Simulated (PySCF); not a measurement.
Compound: Tc(SnCl3)(CO)5, C5Cl3O5SnTc (singlet state).
Structure used (PBE0-D3(BJ)/def2-SVP), in Å, numbered top down from 1:
```xyz
15
C5Cl3O5SnTc angstrom
Tc    -0.053    0.074   -0.654
Sn     0.198   -0.199    2.016
Cl    -1.342   -1.785    2.843
Cl     2.311   -0.937    2.756
Cl    -0.195    1.746    3.284
C     -0.262    0.234   -2.590
O     -0.385    0.324   -3.719
C      1.939    0.086   -0.742
O      3.074    0.091   -0.777
C     -2.018    0.036   -0.319
O     -3.135    0.014   -0.115
C     -0.046    2.047   -0.365
O     -0.042    3.168   -0.186
C     -0.040   -1.919   -0.691
O     -0.035   -3.055   -0.695
```

The closed-shell ground state was solved at several levels (PySCF, density fitting, gas phase). Atoms past krypton carry effective core potentials; spin–orbit coupling is left out.

```tsv
level	basis functions	total energy (Eh)	HOMO (eV)	LUMO (eV)	gap (eV)	dipole (D)
PBE0/pcSseg-1 (def2-TZVP on Sn, def2-TZVP on Tc)	332	-2241.5481	-8.24	-2.81	5.43	6.45
B3LYP/pcSseg-1 (def2-TZVP on Sn, def2-TZVP on Tc)	332	-2242.7679	-7.98	-3.04	4.94	6.48
```

Q: Estimate the row for B3LYP/def2-SVPD, a basis of 362 functions; the other rows only guide the guess.

A: Total energy -2241.9959 Eh, HOMO -8.01 eV, LUMO -3.14 eV, gap 4.87 eV, dipole 6.40 D.

Q: Over all these levels, which gives the widest orbital gap and which the narrowest?

A: PBE0/pcSseg-1 (def2-TZVP on Sn, def2-TZVP on Tc) (global hybrid, 25 % exact exchange) has the widest, 5.43 eV, and B3LYP/def2-SVPD (global hybrid, 20 % exact exchange) the narrowest, 4.87 eV. Functional and basis both differ between the two, so the spread mixes both effects.

Q: How far do the dipole and the HOMO energy spread over the levels?

A: The dipole runs from 6.40 to 6.48 D (mean 6.45 D) and the HOMO from -8.24 to -7.98 eV.

Time and hardware: 3 timed runs behind this (inputs of 15 atoms) needed 59 s to 8.9 min of wall time each, on 2 threads of AMD EPYC 9R45. Among them: TDDFT B3LYP/def2-SVPD, 8.9 min. The hosts were shared with other jobs.
